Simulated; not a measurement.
Reactions of C2H8SiSn (`[SnH3][CH]1C[SiH2]1`).

Calculated with an electronic-structure code (gas phase, PBE0-D4/def2-TZVP geometries, no zero-point term in ΔE). CBS: MP2 limit from def2 TZ/QZ plus the TZ coupled-cluster correction, frozen cores. This one scheme is used for every species. DFT in def2-TZVPP. Elements past krypton have def2 core potentials. For Ge, Sn outer-core shells are correlated without core-valence functions, which leaves a few kJ/mol of doubt a bond. Scalar relativity is left out up to krypton. Each species was taken in one conformer, which may not be the lowest.

```csv
reaction,ωB97X-V (eV),HF/CBS(def2) (eV),PBE0-D4 (eV),CCSD(T)/CBS(def2) (eV)
`[SnH3][CH]1C[SiH2]1` + `FCS` → `FC[S][SnH3]` + `C1C[SiH2]1`,-0.70,-0.77,-0.71,-0.65
`[SnH3][CH]1C[SiH2]1` + HCl → `[Cl][SnH3]` + `C1C[SiH2]1`,-1.08,-1.33,-1.05,-0.97
`[SnH3][CH]1C[SiH2]1` + `C#CN` → `C#C[NH][SnH3]` + `C1C[SiH2]1`,-0.17,-0.28,-0.13,-0.11
`[SnH3][CH]1C[SiH2]1` + `[OH][GeH3]` → `[OH][GeH2][SnH3]` + `C1C[SiH2]1`,-0.52,-0.53,-0.59,-0.47
`[SnH3][CH]1C[SiH2]1` + `[AlH2][O]C[SiH3]` → `[SiH3]C[O][SnH3]` + `[AlH2][CH]1C[SiH2]1`,0.89,0.96,0.85,0.90
`[SnH3][CH]1C[SiH2]1` + CH₃SH → `C[S][SnH3]` + `C1C[SiH2]1`,-0.67,-0.75,-0.70,-0.63
```

Largest T1 diagnostic: 0.014, for `C#C[NH][SnH3]`.

Wall-clock times of runs on species here (2 to 12 atoms): PBE0-D4/def2-TZVPP single point (15 runs), 0.2 to 5.5 s each; PBE0-D4/def2-TZVP vibrational analysis (12 runs), 1.5 s to 3.6 min each. They ran on 2 to 4 threads of various AMD EPYC, Arm Neoverse and Intel Xeon processors (where recorded). Some hosts were shared with other jobs. The program was a development build.
